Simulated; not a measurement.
Rg, configuration [Rn] 5f14 6d10 7s1 (a chosen configuration; the ground configuration is not known).

Calculated with a radial shooting solver on a logarithmic mesh with Libxc functionals: Dirac Kohn-Sham, LDA (Slater exchange, Perdew-Wang correlation), spin-unpolarised, spherical densities, point nucleus.

Energy parts (Ry):
total: -92647.1963
kinetic: 133933.7710
electron-nucleus: -258358.4459
Hartree: 33117.7136
exchange-correlation: -1340.2350

Orbitals (lengths in bohr, moments of r in powers of bohr; <r^-3> diverges for s and p1/2):
orbital	occ.	eigenvalue (Ry)	<r^-3>	<r^4>	small-component weight
1s1/2	2	-13819.44	-	6.465e-08	2.04e-01
2s1/2	2	-2795.622	-	7.818e-06	5.02e-02
2p1/2	2	-2706.789	-	4.157e-06	5.03e-02
2p3/2	4	-1946.471	71490	0.00001223	3.81e-02
3s1/2	2	-745.8576	-	0.0002830	1.76e-02
3p1/2	2	-706.5923	-	0.0002314	1.75e-02
3p3/2	4	-523.0696	19340	0.0005035	1.39e-02
3d3/2	4	-467.8099	3504	0.0003033	1.38e-02
3d5/2	6	-436.2730	2350	0.0003692	1.30e-02
4s1/2	2	-211.2703	-	0.005346	6.82e-03
4p1/2	2	-192.9087	-	0.005211	6.70e-03
4p3/2	4	-140.8220	5638	0.01019	5.29e-03
4d3/2	4	-114.0613	998.3	0.009679	5.07e-03
4d5/2	6	-105.6237	645.2	0.01137	4.78e-03
4f5/2	6	-70.44948	175.1	0.009384	4.43e-03
4f7/2	8	-67.97699	158.8	0.01011	4.31e-03
5s1/2	2	-53.91740	-	0.07810	2.57e-03
5p1/2	2	-45.91770	-	0.08648	2.45e-03
5p3/2	4	-31.06452	1598	0.1691	1.88e-03
5d3/2	4	-19.94362	254.4	0.2269	1.64e-03
5d5/2	6	-17.84677	160.7	0.2699	1.52e-03
6s1/2	2	-9.31512	-	1.421	7.45e-04
6p1/2	2	-6.52877	-	1.965	6.43e-04
5f5/2	6	-4.81700	31.46	0.6344	1.08e-03
5f7/2	8	-4.38851	27.96	0.7052	1.04e-03
6p3/2	4	-3.55526	295.6	4.800	4.23e-04
7s1/2	1	-0.64887	-	88.03	9.68e-05
6d3/2	4	-0.61729	26.19	24.84	2.19e-04
6d5/2	6	-0.41569	14.57	40.27	1.81e-04

The highest occupied level is 6d5/2 at -5.656 eV. The density falls to 0.001 e/bohr^3 at r = 4.37 bohr.

The calculation behind this needed 0.31 s (wall time) on one thread (processor not recorded).
